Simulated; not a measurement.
Calculated with an electronic-structure code (gas phase, PBE0-D4/def2-TZVP geometries, no zero-point term in ΔE). CCSD(T)/CBS is the MP2 limit (def2-TZVPP, def2-QZVPP) plus CCSD(T) − MP2 in def2-TZVPP, frozen cores. This one scheme is used for every species. For Ga outer-core shells are correlated without core-valence functions, which leaves a few kJ/mol of doubt a bond. Scalar relativity is left out up to krypton. Each species was taken in one conformer, which may not be the lowest. Close contacts that the SMILES don't draw, and that count in the energies: Ga···O 2.32 Å in `C[CH](O)[GaH2]`.

`C[CH](O)[GaH2]` + `F[SiH2]N[SiH3]` → `F[SiH2][N]([SiH3])[GaH2]` + ethanol  (ligand exchange at a Ga–C bond)

`C[CH](O)[GaH2]`:

Z-matrix (Å, degrees):
```
C
C 1 1.501
H 1 1.093 2 109.9
H 1 1.097 2 111.7 3 119.5
H 1 1.095 2 111.8 3 -118.8
O 2 1.475 1 112.0 3 -177.7
Ga 2 1.972 1 123.6 3 85.4
H 2 1.090 1 111.4 3 -60.4
H 6 0.963 2 107.9 1 -24.7
H 7 1.573 2 114.5 1 30.6
H 7 1.565 2 121.2 1 -161.6
```

`F[SiH2]N[SiH3]`:

Z-matrix (Å, degrees):
```
Si
N 1 1.706
F 1 1.601 2 112.6
H 1 1.478 2 108.8 3 117.8
H 1 1.480 2 109.3 3 -117.5
Si 2 1.733 1 128.1 3 -87.6
H 2 1.011 1 115.6 3 85.3
H 6 1.487 2 110.9 1 -127.0
H 6 1.487 2 112.0 1 112.6
H 6 1.483 2 106.7 1 -7.3
```

`F[SiH2][N]([SiH3])[GaH2]`:

Z-matrix (Å, degrees):
```
Si
N 1 1.709
F 1 1.602 2 111.2
H 1 1.481 2 111.1 3 -117.9
H 1 1.481 2 109.6 3 117.5
Ga 2 1.862 1 120.2 3 -96.3
Si 2 1.740 1 121.5 3 80.3
H 6 1.560 2 114.7 1 179.3
H 6 1.556 2 116.9 1 -1.2
H 7 1.487 2 109.0 1 2.1
H 7 1.487 2 111.2 1 -118.0
H 7 1.487 2 110.8 1 122.2
```

`CCO`:

```xyz
9

C     0.358   -0.807    0.231
C    -0.054    0.454   -0.496
O    -1.181    1.079    0.085
H     1.200   -1.289   -0.274
H    -0.472   -1.516    0.274
H     0.671   -0.586    1.257
H    -0.346    0.221   -1.522
H     0.793    1.153   -0.553
H    -0.969    1.292    0.997
```

```tsv
species	HF/def2-QZVPP energy (Eh)
`C[CH](O)[GaH2]`	-2077.99097
`F[SiH2]N[SiH3]`	-735.49366
`F[SiH2][N]([SiH3])[GaH2]`	-2659.37088
`CCO`	-154.15646
```

Task: Work out ΔE.

Result: ΔE = (-2659.37088) + (-154.15646) − (-2077.99097) − (-735.49366) = -0.04271 Eh = -112.1 kJ/mol. CCSD(T)/CBS gives -94.5 kJ/mol.

Largest T1 diagnostic among the species: 0.013.

From PBE to PBE0 (25 % exact exchange), in def2-TZVPP and without D4, ΔE moves by −8.6 kJ/mol. In def2-TZVPP, CCSD(T) changes the Hartree–Fock value by +13.9 kJ/mol (the triples alone add +1.7 kJ/mol) and MP2 changes it by +11.6 kJ/mol.

Wall times of runs on species here (9 to 12 atoms): PBE0-D4/def2-TZVPP single point (4 runs), 2.2 to 13 s each on 2 threads, plus one NVIDIA H100 GPU for one of the runs; CCSD(T)/def2-QZVPP single point, 13 s on one NVIDIA H100 GPU, with 2 threads; MP2/def2-QZVPP single point (3 runs), 8.5 to 15 s each on 2 threads, plus one NVIDIA H100 GPU for 2 of the runs; PBE0-D4/def2-TZVP vibrational analysis (3 runs), 46 to 75 s each on 2 threads, plus one NVIDIA H100 GPU for 2 of the runs. The processor was AMD EPYC 7R13 (where recorded). Some hosts and some GPUs were shared, so the times are rough. The program was a development build.
